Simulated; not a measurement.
An input meant for InMe2(OiPr) (C₅H₁₃InO) (charge 0, singlet).

```yaml
crystal:
  periodic: [false, false, false]
  atoms:
    - {symbol: In, position_ang: [1.047929, 1.056610, 0.764795]}
    - {symbol: C, position_ang: [3.004621, 0.697352, 1.619601]}
    - {symbol: H, position_ang: [3.129182, -0.394956, 1.740225]}
    - {symbol: H, position_ang: [3.102793, 1.199368, 2.601297]}
    - {symbol: H, position_ang: [3.789138, 1.086468, 0.941535]}
    - {symbol: C, position_ang: [-0.300989, 2.697895, 0.294904]}
    - {symbol: H, position_ang: [0.118844, 3.668349, 0.619389]}
    - {symbol: H, position_ang: [-1.267759, 2.522817, 0.806518]}
    - {symbol: H, position_ang: [-0.478579, 2.717768, -0.798086]}
    - {symbol: O, position_ang: [0.247614, -0.770410, 0.289279]}
    - {symbol: C, position_ang: [-0.977588, -0.922130, -0.399591]}
    - {symbol: C, position_ang: [-1.615652, -2.244320, 0.036410]}
    - {symbol: C, position_ang: [-0.750443, -0.875690, -1.916098]}
    - {symbol: H, position_ang: [-1.696686, -0.097754, -0.143252]}
    - {symbol: H, position_ang: [-0.938559, -3.088236, -0.210668]}
    - {symbol: H, position_ang: [-2.591492, -2.415790, -0.463422]}
    - {symbol: H, position_ang: [-1.775859, -2.249355, 1.132953]}
    - {symbol: H, position_ang: [-0.323237, 0.103861, -2.218399]}
    - {symbol: H, position_ang: [-0.030414, -1.666101, -2.213980]}
    - {symbol: H, position_ang: [-1.692861, -1.025736, -2.483419]}
basis:
  gaussian: {orbitals: def2-mTZVP, fitting: {mean_field: cc-pVTZ-jkfit}}
hamiltonian: {xc: {name: wB97M-V}}
output: {forces: true}
```

```sh
$ dft run in.yaml --threads 4 --pin off --events-out ev --progress --plain --max-ram 4787MiB
```

(1) Predict how the program answers.

Results:

(1) The program refused the input.
```
Functional definition: wB97M-V
  name "wB97M-V"
  cite "Mardirossian & Head-Gordon, J. Chem. Phys. 144, 214110 (2016) doi:10.1063/1.4952647"
  cite "Becke, J. Chem. Phys. 107, 8554 (1997) doi:10.1063/1.475007"
  cite "Vydrov & Van Voorhis, J. Chem. Phys. 133, 244103 (2010) doi:10.1063/1.3521275"
  # Of w^i u^j: cxij and so on, Table III.
  parameter omega = 0.3/bohr
  parameter cx = 0.15
  parameter cx01 = 1.007
  parameter cx10 = 0.259
  parameter css00 = 0.443
  parameter css04 = -1.437
  parameter css10 = -4.535
  parameter css20 = -3.390
  parameter css43 = 4.278
  parameter cos00 = 1.000
  parameter cos10 = 1.358
  parameter cos20 = 2.924
  parameter cos21 = -8.812
  parameter cos60 = -1.390
  parameter cos61 = 9.142
  parameter b = 6.0
  parameter c = 0.01
  gx(w, u) = 1 - cx + cx01*u + cx10*w
  gss(w, u) = css00 + css04*u^4 + css10*w + css20*w^2 + css43*w^4*u^3
  gos(w, u) = cos00 + cos10*w + (cos20 + cos21*u)*w^2 + (cos60 + cos61*u)*w^6
  exchange = spin_sum(e_x_unif_sr(omega)*gx(b97_w, b97_u_x)) + cx*exact_x_sr(omega) + exact_x_lr(omega)
  correlation = spin_sum(e_c_pw_mod_same_spin*gss(b97_w, b97_u_same))
      + integral(e_c_pw_mod_opposite_spin*gos(b97_w_opposite, b97_u_opposite)) + vv10(b, c)
Error: [file] the basis set cc-pVTZ-JKFIT has no functions for In
```

Run time: the run behind this (20 atoms in its input) lasted 0.1 s of wall time on 4 threads of Arm Neoverse V2. The host was shared, and the program was a development build.
